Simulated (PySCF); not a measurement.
# Mayer bond orders and bond lengths

C₃H₁₂Si₄.
Numbering: `[SiH3:1][Si@H:2]1[CH2:3][CH:4]=[CH:5][SiH2:6][SiH2:7]1` (hydrogens: H8, H9, H10 on Si1; H11 on Si2; H12, H13 on C3; H14 on C4; H15 on C5; H16, H17 on Si6; H18, H19 on Si7)

Structure used (GFN2-xTB), in Å, numbered top down from 1:
```xyz
19
C3H12Si4 angstrom
Si    -2.6762   -0.9974   -0.2883
Si    -0.8898   -0.3704    1.0514
C      0.6856   -1.3298    0.4547
C      1.0194   -0.9902   -0.9514
C      1.5423    0.1653   -1.3618
Si     1.8811    1.6441   -0.2496
Si    -0.0767    1.8181    0.9948
H     -2.4273   -0.6497   -1.6910
H     -2.9937   -2.4292   -0.2803
H     -3.9029   -0.3013    0.1079
H     -1.0878   -0.8771    2.4292
H      0.5372   -2.4042    0.5540
H      1.5086   -1.0539    1.1160
H      0.7816   -1.7595   -1.6800
H      1.7267    0.2803   -2.4228
H      2.2367    2.7792   -1.1103
H      3.0615    1.3759    0.5883
H     -1.0654    2.7276    0.3934
H      0.1295    2.3813    2.3382
```

Bond orders from the PBE0/pcSseg-1 density (PySCF). Geometry: GFN2-xTB, one conformer, isolated molecule.

**Question.** How far do the computed orders between heavy atoms stray from the drawn ones?

**Answer.** The largest departure is 0.141, at Si7–Si2 (drawn single, 0.859). Drawn single, order below 0.88: Si2–C3 (0.871), Si6–Si7 (0.875) and Si7–Si2 (0.859).

**Question.** Give the Mayer order of every bond between heavy atoms, beside its length.

**Answer.** 
```tsv
bond	drawn as	length (Å)	Mayer order
Si1–Si2	single	2.319	0.904
Si2–C3	single	1.939	0.871
C3–C4	single	1.485	1.050
C4–C5	double	1.333	1.894
C5–Si6	single	1.881	0.900
Si6–Si7	single	2.326	0.875
Si7–Si2	single	2.335	0.859
```

Bonds between the same two heavy elements. Si–Si: lowest Si7–Si2 (0.859, 2.335 Å), highest Si1–Si2 (0.904, 2.319 Å). C–Si: lowest Si2–C3 (0.871, 1.939 Å), highest C5–Si6 (0.900, 1.881 Å). C–C: lowest C3–C4 (1.050, 1.485 Å), highest C4–C5 (1.894, 1.333 Å).

**Question.** And the bonds to hydrogen?

**Answer.** H–Si: 0.93 to 0.95 (8 bonds); C–H: 0.93 to 0.96 (4 bonds).

**Question.** Sum the orders of all bonds at each heavy atom with more than one neighbour and set the sums beside the valence in the SMILES.

**Answer.** Si1 3.701 (drawn 4), Si2 3.572 (drawn 4), C3 3.790 (drawn 4), C4 3.905 (drawn 4), C5 3.734 (drawn 4), Si6 3.657 (drawn 4), Si7 3.598 (drawn 4). Orders between atoms that aren't bonded are not in these sums.

Mayer orders depend on the basis set.

Cost: the PBE0/pcSseg-1 NMR shielding run behind this (19 atoms in its input) needed 54 s of wall time on one thread of Arm Neoverse V1, with a peak memory of 0.93 GiB. The host was shared, so the time is rough.
